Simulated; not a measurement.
# Cost against result

Saddle point of C2H7BO, singlet (C₂H₇BO ([CH3][B]([CH3])[OH]) → CH₃BO ([CH3][B][O]) + CH₄; bonds formed: C2–H4; bonds broken: B1–C2, O3–H4), PBE0-D4/def2-TZVP structure:

```
11
angstrom
B -0.4617 0.0779 -0.5513
C 0.8740 0.9817 0.3669
O -0.8860 0.8551 -1.4869
H 0.1027 1.3045 -0.6763
C -0.7190 -1.3470 0.0248
H 1.7026 0.2833 0.2586
H 0.4704 0.9700 1.3784
H 1.2752 1.9898 0.1900
H -1.0071 -1.3138 1.0790
H 0.1722 -1.9769 -0.0445
H -1.5232 -1.8245 -0.5389
```

Barriers are electronic and count from the start structure reached by relaxing down the imaginary mode.

Basis: as named in each row; cores frozen in the correlated methods. B3LYP uses VWN-RPA correlation. Extrapolation: Hartree–Fock as exp(−7.88 √X), correlation as X^−2.97.

Times are rough, for one single point on 4 threads of a shared host (Intel Xeon).

The estimate by CCSD(T) at an estimated basis limit (MP2 extrapolated from triple and quadruple zeta, plus CCSD(T) − MP2 in triple zeta) is 260.7 kJ/mol.

```csv
method,basis,time (s),barrier (kJ/mol),method less estimate
HF,STO-3G,under 1,523.2,262.5
PBE-D4,STO-3G,1,323.1,62.4
SPW92,def2-SVP,2,213.0,-47.7
B3LYP-D4,6-31G,2,280.2,19.5
PBE-D4,def2-SVP,2,221.6,-39.1
PBE0-D4,def2-SVP,2,247.5,-13.2
SPW92,def2-TZVPP,5,216.8,-43.9
wB97M-V,def2-SVP,6,255.9,-4.8
PBE-D4,def2-TZVPP,6,224.4,-36.3
B3LYP-D4,def2-TZVPP,6,254.5,-6.2
BLYP-D4,def2-TZVPP,6,235.6,-25.1
PBE0-D4,def2-TZVPP,6,248.7,-12.0
r2SCAN0-D4,def2-TZVPP,7,257.4,-3.3
BHLYP-D4,def2-TZVPP,7,282.7,22.0
CAM-B3LYP-D4,def2-TZVPP,8,262.4,1.7
r2SCAN-D4,def2-TZVPP,9,240.3,-20.4
CCSD(T),def2-SVP,10,263.7,3.1
RPA on PBE,def2-TZVPP,12,256.9,-3.8
B97M-V,def2-TZVPP,13,256.3,-4.4
wB97X-V,def2-TZVPP,13,261.2,0.5
wB97M-V,def2-TZVPP,15,257.1,-3.6
B2PLYP,def2-TZVPP,15,254.9,-5.8
PBE-QIDH,def2-TZVPP,16,259.7,-1.0
MP2,def2-QZVPP,38,249.5,-11.2
CCSD(T),def2-TZVPP,96,260.7,0.0
```

All methods are single points on the PBE0-D4 structures.

No T1 diagnostic of these runs exceeds 0.015.

Labels in which every atom is bracketed show which atoms are joined, not bond orders.
